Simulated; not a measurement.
Results at the PBE0-D4/def2-TZVP geometry: LUMO energy (PBE0/def2-TZVPP) -1.21 eV; size of the dipole moment (PBE/def2-TZVPP) 2.56 D; HOMO energy (B3LYP/def2-TZVPP) -6.66 eV.

Each molecule was computed in one conformer, which needn't be the lowest.

Which molecule gave them?
A. `ClC1C[SiH2][SiH2]1`
B. `C[SiH](F)BS`
C. `C=N[BH][AlH][NH2]`
D. `[NH2][AlH][GeH2][F]`

C. The others give `C[SiH](F)BS`: -1.95, 2.23, -7.83; `[NH2][AlH][GeH2][F]`: -1.33, 2.11, -7.49; `ClC1C[SiH2][SiH2]1`: -0.23, 1.59, -7.44.

B3LYP here is the variant with VWN-RPA as its local correlation; programs differ in this.

Wall-clock times of runs on species here: PBE0-D4/def2-TZVP vibrational analysis (4 runs), 69 s to 3.6 min each. They ran on 4 threads of Arm Neoverse V2 (where recorded). Some shared hosts; development build.
